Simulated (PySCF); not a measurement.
An unknown gives this computed stick spectrum. Level of theory: PySCF, TDDFT CAM-B3LYP/def2-SVPD, vertical, gas phase, core orbitals frozen in the response. Geometries: GFN2-xTB, one conformer each.

| state | E (eV) | λ (nm) | f |
| --- | --- | --- | --- |
| S1 | 6.35 | 195.1 | 0.052 |
| S2 | 6.79 | 182.5 | 0.045 |
| S3 | 7.16 | 173.2 | 0.020 |
| S4 | 7.43 | 166.8 | 0.093 |
| S5 | 7.64 | 162.3 | 0.042 |
| S6 | 7.66 | 161.9 | 0.043 |
| S7 | 7.93 | 156.3 | 0.275 |
| S8 | 8.01 | 154.7 | 0.188 |

Triplets computed (Tamm–Dancoff): 4.27, 4.67, 6.41 eV.

Orbital energies (eV): HOMO-3 -12.02, HOMO-2 -11.70, HOMO-1 -9.75, HOMO -9.02, LUMO 0.59, LUMO+1 0.97, LUMO+2 1.18.

Question: Which structure fits? All have the formula C5H3F3O.
A. `FC1=C[C@H](F)C(F)=CO1`
B. `O=C1C=C1CC(F)(F)F`
C. `C=CC(=O)C(F)=C(F)F`

Answer: A. Its S1, at 6.35 eV, is the highest among the candidates; the nearest of the others has S1 at 4.58 eV. S1 is HOMO→LUMO (90%). Löwdin shares by element: HOMO carbon 48% or more, oxygen 20% (atoms not listed hold the other 32%); LUMO carbon 62% or more, oxygen 8% (atoms not listed hold the other 31%). At the same level the other candidates give, for their lowest levels:
- `C=CC(=O)C(F)=C(F)F`: 3.66 eV (f 0.000); 5.21 eV (f 0.251); 5.63 eV (f 0.233); 6.98 eV (f 0.007); 7.05 eV (f 0.001); T1 3.21 eV; HOMO -9.45, LUMO -1.57 eV
- `O=c1cc1CC(F)(F)F`: 4.58 eV (f 0.001); 5.66 eV (f 0.000); 6.60 eV (f 0.001); 6.82 eV (f 0.084); 7.71 eV (f 0.000); T1 4.14 eV; HOMO -8.67, LUMO -0.14 eV

Timing: 3 timed runs behind this (TDDFT CAM-B3LYP/def2-SVPD; inputs of 12 atoms) needed 42 s to 3 min of wall time each, on one thread of Arm Neoverse V2 or Intel Xeon at 2.5 GHz (where recorded). Some hosts were shared with other jobs.
